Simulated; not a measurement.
Relaxation of [AlH3]+ (intended: bonds Al1–H2, Al1–H3, Al1–H4; every atom displaced at random, sigma 0.10 A; pre-relaxed with frozen-core CCSD(T)/cc-pVDZ). Method: frozen-core full CI/cc-pVDZ, unrestricted.

Input:
```yaml
crystal:
  periodic: [false, false, false]
  atoms:
    - { symbol: Al, position_ang: [-0.043485, 0.312978, -0.052642] }
    - { symbol: H, position_ang: [0.529547, -0.886526, 0.980443] }
    - { symbol: H, position_ang: [-0.252264, 1.831834, -0.303355] }
    - { symbol: H, position_ang: [-0.233798, -1.258385, -0.624446] }
basis:
  gaussian: { orbitals: cc-pVDZ }
correlation:
  method: fci
scf:
  omitted_lower_state_checks: [cluster_reference, increment]
total_charge: 1
magnetization:
  spin_polarized: true
  initial_magnetization: 1
relax:
  f_tol: 0.004
  max_steps: 150
  escape_saddle: false
```

Output:

```
[...]
these checks for a lower state are left out or cut short: cluster_reference, increment
integrals: 0.01 GiB planned
636 factors; integrals over basis functions are off by at most 5.1e-8 eV
mean field: 0.07 GiB planned
mean field evaluation 1: about -6619.2604 eV, gradient 6.2e0 eV
mean field evaluation 2: about -6619.2608 eV, gradient 6.2e0 eV
mean field evaluation 4: about -6619.7809 eV, gradient 6.3e-1 eV
mean field evaluation 8: about -6619.7930 eV, gradient 1.2e-3 eV
mean field -6619.79297977 eV, -243.2729049497 hartree, gradient 2.6e-6 eV, S^2 0.784187; 0 other end points of the search recorded, 0 dependent functions left out
5 core orbitals not correlated
reference -6619.56417865 eV, -243.2644966637 hartree; 3, 2 occupied and 25, 26 virtual orbitals, 636 factors
configuration interaction: 0.80 GiB planned
state -6621.97986094 eV, -243.3532713505 hartree
the calculation of the forces begins
mean field evaluation 16: about -6619.5642 eV, gradient 9.2e-1 eV
relax step   1: F+E_penalty+E_count = -6621.97986094 eV  Δ(F+E_penalty+E_count) = +0.000e0 eV  max|allowed force component| = 1.384e-2 eV/Å  Δτ_max = 0.0000 Å  (29 SCF iters, accepted)
these checks for a lower state are left out or cut short: starts, cluster_reference, orbital_swaps, neighbouring_geometries, increment
integrals: 0.01 GiB planned
636 factors; integrals over basis functions are off by at most 5.1e-8 eV
mean field: 0.07 GiB planned
mean field -6619.79293054 eV, -243.2729031405 hartree, gradient 3.7e-6 eV, S^2 0.784337; 0 other end points of the search recorded, 0 dependent functions left out
5 core orbitals not correlated
reference -6619.56363700 eV, -243.2644767585 hartree; 3, 2 occupied and 25, 26 virtual orbitals, 636 factors
configuration interaction: 0.80 GiB planned
state -6621.97987530 eV, -243.3532718782 hartree
the calculation of the forces begins
relax step   2: F+E_penalty+E_count = -6621.97987530 eV  Δ(F+E_penalty+E_count) = -1.436e-5 eV  max|allowed force component| = 2.580e-3 eV/Å  Δτ_max = 0.0009 Å  (21 SCF iters, accepted)
these checks for a lower state are left out or cut short: cluster_reference, increment
integrals: 0.01 GiB planned
636 factors; integrals over basis functions are off by at most 5.1e-8 eV
mean field: 0.07 GiB planned
mean field evaluation 32: about -6619.7929 eV, gradient 3.7e-6 eV
mean field -6619.79293054 eV, -243.2729031405 hartree, gradient 3.7e-6 eV, S^2 0.784337; 1 other end points of the search recorded, 0 dependent functions left out
5 core orbitals not correlated
reference -6619.56363700 eV, -243.2644767585 hartree; 3, 2 occupied and 25, 26 virtual orbitals, 636 factors
configuration interaction: 0.80 GiB planned
state -6621.97987530 eV, -243.3532718782 hartree
the calculation of the forces begins
Total energy: -6621.97987530 eV, -243.3532718782 hartree
Atom 0 at    -0.043423     0.313053    -0.052483 Å, force     0.000510    -0.000948     0.000943 eV/Å
Atom 1 at     0.529936    -0.886929     0.981186 Å, force     0.000280    -0.000449     0.000519 eV/Å
Atom 2 at    -0.252442     1.832599    -0.303642 Å, force    -0.000478     0.002580    -0.000683 eV/Å
Atom 3 at    -0.234071    -1.258822    -0.625062 Å, force    -0.000313    -0.001183    -0.000780 eV/Å
Dipole moment:     0.018529    -0.134276     0.022313 e Å
Checks for a lower state left out: cluster_reference, increment
```

Vibrations at the relaxed geometry, end of the output:

```
5 core orbitals not correlated
reference -6619.56315493 eV, -243.2644590426 hartree; 3, 2 occupied and 25, 26 virtual orbitals, 636 factors
configuration interaction: 0.80 GiB planned
state -6621.97987372 eV, -243.3532718200 hartree
the calculation of the forces begins
Total energy: -6621.97987530 eV, -243.3532718782 hartree
Atom 0 at    -0.043423     0.313053    -0.052483 Å, force     0.000514    -0.000949     0.000942 eV/Å
Atom 1 at     0.529936    -0.886929     0.981186 Å, force     0.000279    -0.000449     0.000520 eV/Å
Atom 2 at    -0.252442     1.832599    -0.303642 Å, force    -0.000480     0.002581    -0.000682 eV/Å
Atom 3 at    -0.234071    -1.258822    -0.625062 Å, force    -0.000314    -0.001183    -0.000779 eV/Å
Dipole moment:     0.018528    -0.134276     0.022313 e Å
Vibrations: 310.73 500.76 656.41 1170.61 1607.59 2058.44 cm⁻¹, zero-point energy 0.390831 eV
Checks for a lower state left out: cluster_reference, increment
```

Outcome: the intended bonds are there; minimum. Full CI is exact only within this basis and frozen core, and gives the lowest state of the symmetry of its starting determinant. Another start of this set ends 0.95 kJ/mol lower at this level (an AlH2 unit with the third hydrogen only loosely held; that end against this one: Al–H 1.56/2.11 against 1.55/1.68 Å; sorted bond angles differing by up to 52°, perhaps another electronic state; C2v). Bonds are judged by distance (1.2 times the sum of covalent radii, 1.32 for bridging hydrogen, 1.5 where pieces are held stiffly; atoms across a flat four-ring of two O, N, S or halogen bridges, and doubly bridged s-block atoms, are not joined).
